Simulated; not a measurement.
Species: Es33+. Configuration: [Kr] 4d10 4f14 5s2 5p4.

Method: Dirac Kohn-Sham, BLYP, spin-unpolarised, spherical densities, finite nucleus; open shells fill j = l - 1/2 first; Fermi nuclear charge, rms radius 5.85 fm (estimated from 0.836 A^(1/3) + 0.57 fm); computed with a radial shooting solver on a logarithmic mesh with Libxc functionals.

Energy parts (hartree):
| part | energy |
|---|---|
| total | -33480.5067 |
| kinetic | 42922.4842 |
| electron-nucleus | -85642.5266 |
| Hartree | 9749.9384 |
| exchange-correlation | -510.4027 |

Orbitals (lengths in bohr, moments of r in powers of bohr; <r^-3> diverges for s and p1/2; r(max) is where P^2 peaks; r(90%) holds 90 % of the orbital's charge):
\begin{tabular}{lrrrrrrr}
orbital & occ. & eigenvalue (hartree) & <r> & <r^-3> & r(90%) & r(max) & small-component weight \\ \hline
1s1/2 & 2 & -5131.128 & 0.01220 & - & 0.0228 & 0.007067 & 1.51e-01 \\
2s1/2 & 2 & -1016.382 & 0.05031 & - & 0.0801 & 0.04325 & 3.63e-02 \\
2p1/2 & 2 & -985.3772 & 0.04024 & - & 0.0688 & 0.03012 & 3.65e-02 \\
2p3/2 & 4 & -781.3271 & 0.05146 & 46320 & 0.0837 & 0.04001 & 2.99e-02 \\
3s1/2 & 2 & -289.5113 & 0.1313 & - & 0.194 & 0.1225 & 1.26e-02 \\
3p1/2 & 2 & -275.0501 & 0.1227 & - & 0.186 & 0.1128 & 1.26e-02 \\
3p3/2 & 4 & -226.9882 & 0.1427 & 11910 & 0.214 & 0.1322 & 1.06e-02 \\
3d3/2 & 4 & -204.1943 & 0.1224 & 2138 & 0.190 & 0.1010 & 1.05e-02 \\
3d5/2 & 6 & -194.8672 & 0.1282 & 1571 & 0.198 & 0.1060 & 1.01e-02 \\
4s1/2 & 2 & -102.5788 & 0.2818 & - & 0.403 & 0.2708 & 4.78e-03 \\
4p1/2 & 2 & -95.83733 & 0.2785 & - & 0.403 & 0.2657 & 4.69e-03 \\
4p3/2 & 4 & -82.59503 & 0.3155 & 3351 & 0.454 & 0.3019 & 3.94e-03 \\
4d3/2 & 4 & -71.92432 & 0.3081 & 577.7 & 0.454 & 0.2880 & 3.74e-03 \\
4d5/2 & 6 & -69.52502 & 0.3185 & 412.8 & 0.469 & 0.2979 & 3.57e-03 \\
4f5/2 & 6 & -55.52343 & 0.2985 & 108.4 & 0.455 & 0.2474 & 3.25e-03 \\
4f7/2 & 8 & -54.84358 & 0.3033 & 100.5 & 0.462 & 0.2516 & 3.18e-03 \\
5s1/2 & 2 & -48.12105 & 0.5413 & - & 0.755 & 0.5351 & 1.92e-03 \\
5p1/2 & 2 & -45.16390 & 0.5501 & - & 0.772 & 0.5421 & 1.85e-03 \\
5p3/2 & 2 & -40.93247 & 0.6055 & 1109 & 0.846 & 0.6016 & 1.63e-03 \\
\end{tabular}

The highest occupied level is 5p3/2 at -1113.8 eV. The density falls to 0.001 e/bohr^3 at r = 1.32 bohr.

Time and hardware: the run behind this took 0.12 s of wall time on one thread (processor not recorded).
